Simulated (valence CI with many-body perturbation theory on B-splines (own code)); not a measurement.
Values are calculated unless marked as measured or tabulated.
At LXXII: what the settings do

Level of theory: relativistic CI+MBPT: four valence electrons over a frozen Dirac-Fock core [Ne], a basis of 6 s, 6 p, 5 d, 3 f, 1 g functions for each j, with the one-electron correlation potential Σ1, the two-electron term Σ2, the three-electron term Σ3, Breit, model QED; selected CI, second order for the rest, scaled by the run's own slope (own B-spline code, finite nucleus).

No measured spectrum was set against this ion. As an estimate, large intervals hold to a few tenths of a per cent, small ones and those within an open d or f shell to about a per cent.

The reference run has the lowest level (3s^2 3p1/2^2) J=0 and an ionisation energy of 9329.10 eV. Its largest variational space holds 10000 state functions.

Levels are named by their leading jj configuration (3d3/2^4 stands for four electrons in 3d with j = 3/2), which in mixed levels can hold well under half, so a name can repeat and another be missing.

Reference levels: (3s^2 3p1/2 3p3/2) J=1 5565140, (3s^2 3p1/2 3p3/2) J=2 5651740, (3s 3p1/2^2 3p3/2) J=2 7284780, (3s 3p1/2^2 3p3/2) J=1 7530760, (3s^2 3p1/2 3d3/2) J=2 7681310, (3s^2 3p1/2 3d3/2) J=1 8134450, (3s^2 3p1/2 3d5/2) J=2 9120040, (3s^2 3p1/2 3d5/2) J=3 9137790, (3s 3p1/2^2 3d3/2) J=1 9444220, (3s 3p1/2^2 3d3/2) J=2 9517640, (3s 3p1/2^2 3d5/2) J=3 10837500, (3s 3p1/2^2 3d5/2) J=2 10973200 cm⁻¹.

Question: Rank these changes by the mean size of the shift of these levels, smallest first.
A. Breit term on → off
B. correlating orbitals by l 3 3 3 2 1 → 2 2 3 3 0
C. factor on the speed of light 1 → 0.9

Answer: B (230 cm⁻¹), A (57000 cm⁻¹), C (2.1e+06 cm⁻¹).

Timing: 3 timed runs behind this took 7.3 to 7.9 s of wall time each, on one thread of AMD EPYC 9R45 (Zen 5). The hosts were shared with other jobs.
